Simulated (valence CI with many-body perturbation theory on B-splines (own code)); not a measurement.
**Hyperfine factors and g values of Pa84+**

Calculated by configuration interaction combined with many-body perturbation theory (CI+MBPT): five valence electrons over a frozen Dirac-Fock core [He], a basis of 11 s, 11 p, 10 d, 8 f, 5 g, 2 h functions for each j, with the one-electron correlation potential Σ1 (screened to all orders), the two-electron term Σ2, the three-electron term Σ3, Breit, model QED; selected single and double excitations, second order for the rest, scaled by the run's own slope (own B-spline code, finite nucleus).

No measured spectrum was set against this ion. As an estimate, large intervals hold to a few tenths of a per cent, small ones and those within an open d or f shell to about a per cent. Among the levels kept, up to 7300 cm⁻¹ of a level comes from second order outside the variational space, and about a tenth of that is noise between levels of different J, which matters for small intervals.

A/g_I is the dipole constant over the nuclear g factor μ/I (μ in nuclear magnetons, uniformly magnetised nucleus), B/Q the quadrupole constant per barn. Both hold the static response of the core; the bare values leave it out. Large factors of s and p1/2 electrons are usually good to 5 to 10 %; those of open d and f shells near neutrality can be off by tens of per cent, and small factors of p3/2, d and f electrons come from cancelling terms and can be off by a factor of two or in sign, in half-filled shells by more. B is blank for J = 1/2, where it vanishes, and for nearly pure S terms. Energies count from the lowest level.

Levels are named by their leading jj configuration (3d3/2^4 stands for four electrons in 3d with j = 3/2), which in mixed levels can hold well under half, so a name can repeat and another be missing. Letters in brackets count levels of one name in rising energy.

```
                             Level  E (eV)      g  A/g_I (MHz)  A/g_I bare  B/Q (MHz/b)  B/Q bare
        (2s^2 2p1/2^2 2p3/2) J=3/2       0  1.285      1630000     1670000      3340000   3340000
        (2s^2 2p1/2 2p3/2^2) J=3/2    3736  1.417     -2530000    -2480000       103000    103000
        (2s^2 2p1/2 2p3/2^2) J=5/2    3757  1.139      5830000     5850000        -7490     -7500
        (2s^2 2p1/2 2p3/2^2) J=1/2    3833  0.584     2.26e+07    2.25e+07                       
        (2s 2p1/2^2 2p3/2^2) J=5/2    4226  1.414     1.43e+07    1.42e+07       246000    247000
        (2s 2p1/2^2 2p3/2^2) J=1/2    4370  1.942     6.51e+07    6.45e+07                       
        (2s 2p1/2^2 2p3/2^2) J=3/2    4371  1.150    -1.11e+07   -1.09e+07      -209000   -209000
              (2s^2 2p3/2^3) J=3/2    7583  1.272      1670000     1700000     -3450000  -3460000
      (2s 2p1/2 2p3/2^3) J=3/2 [a]    8003  1.576     1.44e+07    1.43e+07     -2640000  -2650000
          (2s 2p1/2 2p3/2^3) J=5/2    8046  1.262     1.86e+07    1.85e+07     -3640000  -3650000
          (2s 2p1/2 2p3/2^3) J=1/2    8144  1.313    -2.66e+07   -2.63e+07                       
      (2s 2p1/2 2p3/2^3) J=3/2 [b]    8148  0.974       128000      225000     -1220000  -1230000
           (2p1/2^2 2p3/2^3) J=3/2    8689  1.279      1570000     1640000     -3380000  -3380000
                (2s 2p3/2^4) J=1/2   11912  1.887     6.56e+07    6.50e+07                       
             (2p1/2 2p3/2^4) J=1/2   12468  0.584     2.27e+07    2.26e+07                       
           (2s^2 2p1/2^2 3s) J=1/2   13219  1.973     1.88e+07    1.87e+07                       
        (2s^2 2p1/2^2 3p1/2) J=1/2   13368  0.631      6820000     6800000                       
        (2s^2 2p1/2^2 3p3/2) J=3/2   14487  1.311       494000      507000      1050000   1060000
        (2s^2 2p1/2^2 3d3/2) J=3/2   14601  0.774       285000      285000       191000    192000
        (2s^2 2p1/2^2 3d5/2) J=5/2   14875  1.179        98500       98500       190000    192000
   (2s^2 2p1/2 2p3/2 3s) J=3/2 [a]   16984  1.635      3030000     3030000      2180000   2190000
       (2s^2 2p1/2 2p3/2 3s) J=1/2   16998  1.277    -1.11e+07   -1.10e+07                       
       (2s^2 2p1/2 2p3/2 3s) J=5/2   17003  1.280      9310000     9290000      3310000   3310000
   (2s^2 2p1/2 2p3/2 3s) J=3/2 [b]   17013  0.924      5390000     5420000      1890000   1900000
    (2s^2 2p1/2 2p3/2 3p1/2) J=1/2   17130  1.718     -7080000    -7000000                       
(2s^2 2p1/2 2p3/2 3p1/2) J=3/2 [a]   17136  1.103      4280000     4290000       669000    670000
    (2s^2 2p1/2 2p3/2 3p1/2) J=5/2   17147  1.015      6910000     6910000      3300000   3300000
(2s^2 2p1/2 2p3/2 3p1/2) J=3/2 [b]   17213  1.278      2560000     2590000      3350000   3360000
       (2s 2p1/2^2 2p3/2 3s) J=5/2   17422  1.556     1.78e+07    1.77e+07      3370000   3370000
   (2s 2p1/2^2 2p3/2 3s) J=3/2 [a]   17462  1.387     1.99e+07    1.97e+07      1790000   1800000
       (2s 2p1/2^2 2p3/2 3s) J=1/2   17552  0.818    -2.53e+07   -2.50e+07                       
   (2s 2p1/2^2 2p3/2 3s) J=3/2 [b]   17566  1.357     -5880000    -5760000      2410000   2410000
    (2s 2p1/2^2 2p3/2 3p1/2) J=5/2   17583  1.291     1.54e+07    1.53e+07      3320000   3330000
(2s 2p1/2^2 2p3/2 3p1/2) J=3/2 [a]   17584  1.618     1.98e+07    1.97e+07      2320000   2330000
    (2s 2p1/2^2 2p3/2 3p1/2) J=1/2   17700  1.258    -2.13e+07   -2.10e+07                       
(2s 2p1/2^2 2p3/2 3p1/2) J=3/2 [b]   17701  0.948     -7410000    -7270000      1840000   1840000
(2s^2 2p1/2 2p3/2 3p3/2) J=5/2 [a]   18237  1.393     -1920000    -1890000      3630000   3630000
(2s^2 2p1/2 2p3/2 3p3/2) J=1/2 [a]   18242  1.543     -6160000    -6110000                       
(2s^2 2p1/2 2p3/2 3p3/2) J=3/2 [a]   18247  1.084      7570000     7560000     -2080000  -2090000
    (2s^2 2p1/2 2p3/2 3p3/2) J=7/2   18252  1.195      4170000     4180000      4390000   4400000
```

Take the isotope of mass number 231, with I = 3/2, μ = 1.99 μN and Q = -1.72 b. What is the hyperfine structure of (2s^2 2p3/2^3) J=3/2?

From the table A = 2210000 MHz, B = 5940000 MHz. Shifts from the centre of gravity in MHz: F = 0: -862000, F = 1: -4590000, F = 2: -6110000, F = 3: 6460000.

Run time: the calculation behind this took 2.3 min (wall time) on one thread of Arm Neoverse V1. The host was shared, so the time is rough.
